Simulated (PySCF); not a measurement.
Method: PBE-D3(BJ)/def2-TZVP // B3LYP-D3(BJ)/def2-TZVP in PySCF. Gas-phase values, no solvent. One relaxed conformer stands for a flexible species; it need not be the lowest. Excitations are Tamm–Dancoff values on a coarser integration grid. The basis has no diffuse functions, so Rydberg states are missing or too high.

Reference species (SMILES): `CN[SiH2]N` (neutral, multiplicity 1).

```yaml
T1 excitation (TDA): 5.23 eV
S1 oscillator strength: 0.035
S1–T1 gap (TDA): 0.27 eV
```

Changed species: `NCN[SiH3]`.

What does the change do to the T1 excitation (TDA), S1 oscillator strength and S1–T1 gap (TDA)?

the T1 excitation (TDA) drops by 0.37 eV, to 4.86 eV; the S1 oscillator strength goes up by 0.021, to 0.056; the S1–T1 gap (TDA) stays essentially unchanged.
